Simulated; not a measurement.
Results of a calculation; reference values are marked as such.
Q: All-electron atom: the dubnium ion Db1.75+ in [Rn] 5f14 7s2 6d(up 1, down 0.25) (fractional occupations, a model configuration). Code: a radial shooting solver on a logarithmic mesh with Libxc functionals. Model: scalar-relativistic Kohn-Sham, BLYP, spin-polarised, spherical densities, finite nucleus; Fermi nuclear charge, rms radius 5.96 fm (estimated from 0.836 A^(1/3) + 0.57 fm). Some entries of the table are withheld. Estimate them.

orbital  occ.  eigenvalue (eV)  <r^2> (bohr^2)
1s down     1        -161657.0       0.0001756
1s up       1        -161657.0       0.0001756
2s up       1        -31918.40        0.002575
2s down     1        -31918.39        0.002575
2p up       3        -25022.13        0.002515
2p down     3        -25022.12        0.002515
3s up       1        -8401.362         0.01660
3s down     1        -8401.358         0.01660
3p up       3        -6541.095         0.01900
3p down     3        -6541.091         0.01900
3d up       5        -5250.466         0.01606
3d down     5        -5250.457         0.01606
4s up       1        -2315.213         0.07468
4s down     1        -2315.201         0.07468
4p up       3        -1711.301         0.09125
4p down     3        -1711.290         0.09125
4d up       5        -1219.462         0.09842
4d down     5        -1219.449         0.09842
4f up       7        -738.4574         0.09105
4f down     7        -738.4454         0.09105
5s up       1        -567.2728          0.2969
5s down     1        -567.2433          0.2969
5p up       3        -370.4203          0.3898
5p down     3        -370.3955          0.3898
5d up       5        -197.6087          0.5164
5d down     5        -197.5844          0.5163
6s up       1        -100.3238           1.373
6s down     1        -100.1621           1.370
6p up       3         -53.2292           2.209
6p down     3         -52.9142           2.202
5f up       7         -39.8945          0.9601
5f down     7         -39.8085          0.9560
7s up       1         -19.4888             (1)
7s down     1         -19.1429             (2)
6d up       1         -17.5285           5.370
6d down  0.25         -17.1122           5.427

A: 
(1) 7s up <r^2> (bohr^2): 8.503
(2) 7s down <r^2> (bohr^2): 8.614

The run behind this needed 0.36 s of wall time on one thread (processor not recorded).
